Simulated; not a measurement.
Gas-phase electronic energies from the program, PBE0-D4/def2-TZVP geometries. CCSD(T)/CBS is the MP2 limit (def2-TZVPP, def2-QZVPP) plus CCSD(T) − MP2 in def2-TZVPP, frozen cores. This one scheme is used for every species. DFT in def2-TZVPP. B3LYP here is the variant with VWN-RPA as its local correlation; programs differ in this. HSE06 is defined as in plane-wave codes. def2 core potentials past Kr. For Y outer-core shells are correlated without core-valence functions, which leaves a few kJ/mol of doubt a bond. One conformer a species, not always the lowest.

Consider the ligand exchange at a Y–O bond: `C[O][Y]([NH2])[NH2]` + NH₃ → `[NH2][Y]([NH2])[NH2]` + CH₃OH.

| level | ΔE (kJ/mol) | difference from CCSD(T)/CBS |
| --- | --- | --- |
| LDA (SPW92) | 82.6 | -1.0 |
| PBE-D4 | 81.2 | -2.4 |
| BLYP-D4 | 85.2 | 1.6 |
| B97M-V | 87.1 | 3.5 |
| PBE0-D4 | 81.1 | -2.5 |
| B3LYP-D4 | 85.1 | 1.5 |
| r2SCANh-D4 | 83.6 | 0.0 |
| r2SCAN0-D4 | 83.1 | -0.5 |
| HSE06-D4 | 80.7 | -2.9 |
| BHLYP-D4 | 85.9 | 2.3 |
| ωB97X-V | 84.7 | 1.1 |
| ωB97M-V | 83.2 | -0.4 |
| B2PLYP | 85.9 | 2.3 |
| PBE-QIDH | 83.4 | -0.2 |
| PBE | 80.5 | -3.1 |
| revPBE | 79.1 | -4.5 |
| BLYP | 83.9 | 0.3 |
| r2SCAN | 83.7 | 0.1 |
| PBE0 | 80.3 | -3.3 |
| B3LYP | 83.9 | 0.3 |
| r2SCANh | 83.3 | -0.3 |
| r2SCAN0 | 82.7 | -0.9 |
| HSE06 | 80.0 | -3.6 |
| BHLYP | 84.7 | 1.1 |
| CAM-B3LYP | 86.4 | 2.8 |
| LC-ωPBE | 85.1 | 1.5 |
| HF/def2-SVP | 94.3 | 10.7 |
| MP2/def2-SVP | 100.4 | 16.8 |
| CCSD/def2-SVP | 98.9 | 15.3 |
| HF/def2-TZVPP | 83.9 | 0.3 |
| MP2/def2-TZVPP | 86.2 | 2.6 |
| SCS-MP2/def2-TZVPP | 85.7 | 2.1 |
| CCSD/def2-TZVPP | 83.6 | 0.0 |
| CCSD(T)/def2-TZVPP | 84.2 | 0.6 |
| HF/def2-QZVPP | 85.2 | 1.6 |
| MP2/def2-QZVPP | 86.3 | 2.7 |
| SCS-MP2/def2-QZVPP | 85.7 | 2.1 |
| HF/CBS(def2) | 85.4 | 1.8 |
| MP2/CBS(def2) | 85.6 | 2.0 |
| CCSD/CBS(def2) | 83.0 | -0.6 |
| CCSD(T)/CBS | 83.6 | 0 |

Largest T1 diagnostic among the species: 0.013.

At CCSD(T), def2-SVP lies +15.8 kJ/mol from the extrapolated value and def2-TZVPP +0.6 kJ/mol. Leaving LDA and LC-ωPBE aside and taking each functional with its dispersion term where it has one, the values, not all of them listed here, spread over 6.9 kJ/mol, from revPBE-D4 to CAM-B3LYP-D4.

CCSD(T)/CBS has its own doubt, a few kJ/mol and more with outer-core shells, so smaller differences from it don't rank the levels.

Wall times of runs on species here (4 to 12 atoms): revPBE-D4/def2-TZVPP single point (4 runs), 0.56 to 7 s each; BHLYP-D4/def2-TZVPP single point (4 runs), 0.97 to 9.6 s each; B3LYP-D4/def2-TZVPP single point (4 runs), 0.83 to 15 s each; wB97X-V/def2-TZVPP single point (4 runs), 1.9 to 30 s each; PBE0-D4/def2-TZVP relaxation (4 runs), 2.4 s to 3.3 min each; CCSD(T)/def2-TZVPP single point (4 runs), 1.6 s to 13 min each. They ran on 2 to 4 threads of various AMD EPYC and Arm Neoverse processors (where recorded). Some hosts were shared with other jobs. The program was a development build.
